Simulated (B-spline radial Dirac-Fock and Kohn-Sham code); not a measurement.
Satellites and hypersatellites of the K lines of Lr

System: the Lr atom, [Rn] 5f14 7s2 7p1.

Model: Dirac-Fock ΔSCF + Breit + QED. Program: a radial finite-basis atomic code. Each two-hole energy is an average over J within one jj subconfiguration, not an observable level; in light atoms, where LS coupling holds, the j-resolved values are not observed lines, and for a K spectator the Kα1 hypersatellite is nearly forbidden. The model has no electron correlation.

Lines without a spectator: Kα2 (K-L2) 123854.3 eV, Kα1 (K-L3) 130599.2 eV, Kβ3 (K-M2) 145475.5 eV, Kβ1 (K-M3) 147086.7 eV. Shifts in eV with one spectator hole (a dash: not computed, or left out as unreliable):

```csv
spectator hole,Kα2,Kα1,Kβ3,Kβ1
K (1s),+1739.2,+2029.8,+2304.7,+2375.4
L2 (2p1/2),+265.0,+408.4,–,+657.7
L3 (2p3/2),+117.8,+159.2,+348.5,–
M2 (3p1/2),–,+73.6,+114.9,+139.4
M3 (3p3/2),+21.48,–,+68.6,+75.0
M4 (3d3/2),+5.23,+4.53,–,–
M5 (3d5/2),-1.29,+5.72,–,–
```
